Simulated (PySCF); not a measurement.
A PySCF script (with the pyscf-properties extension) for the NMR shieldings of SMILES [C@@H]1(F)[Se][C@@H](C=C)[Si@@H]1F, C4H6F2SeSi, on a GFN2-xTB geometry:

```python
import basis_set_exchange as bse
import numpy as np
from pyscf import gto, dft
from pyscf.prop import nmr

atoms = """
C     2.701238   -0.400983   -0.011414
C     1.547538   -0.286158    0.626111
C     0.317403    0.249919    0.012669
Se   -0.445104    1.857389    1.014624
C    -2.182481    0.900960    0.786785
F    -2.958233    1.506340   -0.163653
Si   -1.318057   -0.722397    0.214808
F    -1.896424   -1.271632   -1.178803
H     2.812988   -0.098998   -1.039954
H     3.574636   -0.810573    0.465101
H     1.459792   -0.592438    1.660410
H     0.507854    0.571339   -1.014583
H    -2.758176    0.907244    1.714854
H    -1.363650   -1.810485    1.170902
"""
names = dict.fromkeys(["C", "Se", "F", "Si", "H"], "pcSseg-1")
basis = {el: gto.basis.parse(bse.get_basis(n, elements=[el], fmt="nwchem")) for el, n in names.items()}
mol = gto.M(atom=atoms, basis=basis, charge=0, verbose=0)
mf = dft.RKS(mol, xc="PBE0")
mf.grids.level = 2
mf.grids.alignment = dft.numint.BLKSIZE   # the property module wants whole blocks of grid points
mf.conv_tol = 1e-9
mf.kernel()

calc = nmr.RKS(mf)   # GIAO
C = mf.mo_coeff
Co = C[:, mf.mo_occ > 0]
resp = mf.gen_response(singlet=True, hermi=2)
def vind(x):   # induced exchange potential for any number of trial vectors
    d = np.einsum("pi,xij,qj->xpq", C, 2 * x.reshape(-1, C.shape[1], Co.shape[1]), Co, optimize=True)
    return np.einsum("xpq,pi,qj->xij", resp(d - d.transpose(0, 2, 1)), C, Co, optimize=True).ravel()
mo1, _ = nmr.rhf.solve_mo1(calc, with_cphf=vind)
sigma = calc.kernel(mo1)
for i, s in enumerate(sigma):   # ppm
    print("%2d %-2s %9.2f" % (i, mol.atom_pure_symbol(i), np.trace(s) / 3))
```

Question: What does it print?

Answer: 
```
 0 C      65.25
 1 C      42.12
 2 C     129.37
 3 Se   1296.66
 4 C      78.45
 5 F     387.82
 6 Si    345.84
 7 F     337.46
 8 H      26.22
 9 H      26.52
10 H      25.38
11 H      26.50
12 H      24.93
13 H      26.41
```

These numbers come from an equivalent density-fitted implementation of the same equations, which agrees with the script to about 0.01 ppm for H and up to a few tenths of a ppm for heavy atoms, so last digits may differ.

Relativistic effects, spin–orbit coupling among them, are left out; they matter for Se and for the light atoms bonded to it.

Size and cost of the density-fitted run: 197 basis functions, 46 s wall time on 1 thread of an Arm Neoverse V1, shared host; peak memory 1 GiB.
